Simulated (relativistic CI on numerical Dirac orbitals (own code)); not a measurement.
Computed by Dirac-Coulomb-Breit CI, separate exchange-only KLI orbitals for each configuration, QED by a radiative potential, unscaled Slater integrals (own radial code, finite nucleus).

Configuration list (outside the closed core 1s2): 2s, 2p, 3s, 3p, 3d, 4s, 4p, 4d, 4f, 5s, 5p, 5d, 5f, 5g, 6s, 6p, 6d. Levels of other configurations are missing.

At this charge energies of transitions that change n are usually good to better than 1 %, and those within a shell (Δn = 0) to a few per cent.

Outline of the computed level scheme of No C. Lowest level of each configuration: 2s 2S_1/2 at 0.0 eV; 2p 2P°_1/2 at 329.2 eV; 3s 2S_1/2 at 24578.6 eV; 3p 2P°_1/2 at 24659.5 eV; 3d 2D_3/2 at 26773.8 eV; 4s 2S_1/2 at 32820.7 eV; 4p 2P°_1/2 at 32851.9 eV; 4d 2D_3/2 at 33730.3 eV; 4f 2F°_5/2 at 33940.5 eV.

Some strong electric-dipole decays among the lowest 15 levels: 3d 2D_3/2 → 2p 2P°_1/2 (6.7e+15 s⁻¹); 3d 2D_5/2 → 2p 2P°_3/2 (6.3e+15 s⁻¹); 3p 2P°_1/2 → 2s 2S_1/2 (3.6e+15 s⁻¹); 4d 2D_3/2 → 2p 2P°_1/2 (2.5e+15 s⁻¹); 4d 2D_5/2 → 2p 2P°_3/2 (2.1e+15 s⁻¹); 4p 2P°_1/2 → 2s 2S_1/2 (1.4e+15 s⁻¹); 3p 2P°_3/2 → 2s 2S_1/2 (1.4e+15 s⁻¹); 3s 2S_1/2 → 2p 2P°_3/2 (1.4e+15 s⁻¹).

The calculation behind this took 1.3 s (wall time) on one thread (processor not recorded).
